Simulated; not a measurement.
Correlation energies from several functionals, in hartree. Species: B2+ [He] 2s1; Og [Rn] 5f14 6d10 7s2 7p6. Method: non-relativistic Kohn-Sham, LDA (Slater exchange, Perdew-Wang correlation), spin-polarised, spherical densities, point nucleus; computed with a radial shooting solver on a logarithmic mesh with Libxc functionals. Every spin shell is full or empty, so the densities are truly spherical. Functionals are evaluated on that one density, not self-consistently.

functional	B2+	Og
PW92	-0.18911	-12.886
VWN5	-0.19005	-12.934
PZ	-0.18828	-12.908
Wigner	-0.11103	-6.4051
PBEsol	-0.071039	-8.7228
LYP	-0.067102	-6.5815
AM05	-0.16542	-12.236
SCAN	-0.052941	-7.9100
r2SCAN	-0.053023	-7.9142

Of two timed runs behind this, the shorter needed 0.12 s of wall time and the longer 0.52 s, on one thread of Arm Neoverse N1. The hosts were shared with other jobs.
